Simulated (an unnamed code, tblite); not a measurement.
Cost and result up the ladder for Al3Sb3H12 (18 atoms). Charge 0, multiplicity 1. Geometry: PBE-D4/def2-SVP.

```xyz
18

Al   -0.9121   -1.6552    1.5491
Al   -0.5215    0.9610    1.2338
Al    2.2495    1.9004   -0.4446
Sb   -1.6753   -2.8434   -0.7243
Sb   -1.7876    1.4788   -1.1026
Sb    0.3870    0.6030   -2.7263
H     0.3695   -0.5424    1.0978
H    -0.4795   -2.3195    2.9354
H    -0.5298    1.8159    2.5808
H    -1.8468   -0.2611    1.7714
H     3.7305    1.3736   -0.1591
H     1.8839    3.1572   -1.3613
H    -0.1719   -3.7153   -0.7190
H    -2.4266   -4.1020    0.2116
H     1.1711    1.6622    0.7761
H    -1.1399    3.0880   -1.1857
H     1.6679    0.4517   -1.4200
H     0.0314   -1.0526   -2.3131
```

The unnamed code on 4 threads of Arm Neoverse V1 on a shared host; xTB runs through tblite. Times are rough, summed over both states, and most runs start from the orbitals of an earlier one. PBE0-D4/def2-SVP serves as the yardstick here, not as an exact answer. The other state is a triplet.

In the def2 sets Sb takes a core potential; there is no spin–orbit coupling. The xTB rows come from tblite. HOMO above LUMO, or a gap near zero within one spin, warns that the state may not be the lowest or that an electron is smeared out.

xTB has no spin-polarisation term.

```
           level  functions  wall time  vertical triplet (eV)  difference from PBE0-D4/def2-SVP (eV)                                  remarks
        GFN1-xTB         78          –                   3.23                                  -0.18                                        –
        GFN2-xTB         66          –                   2.22                                  -1.19                                        –
 PBE-D4/def2-SVP        192       15 s                   3.30                                  -0.11  gap within one spin near zero (triplet)
PBE0-D4/def2-SVP        192       28 s                   3.41                                   0.00                                        –
```

Wall times with 18 atoms in the input: PBE-D4/def2-SVP single point in the unnamed code (2 runs), 3.5 to 12 s each on 4 threads; PBE0-D4/def2-SVP single point in the unnamed code (2 runs), 6.5 to 21 s each on 4 threads. They ran on Arm Neoverse V1. The times give a sense of scale, and aren't a controlled comparison. The machines were shared, and the unnamed code was a development build.
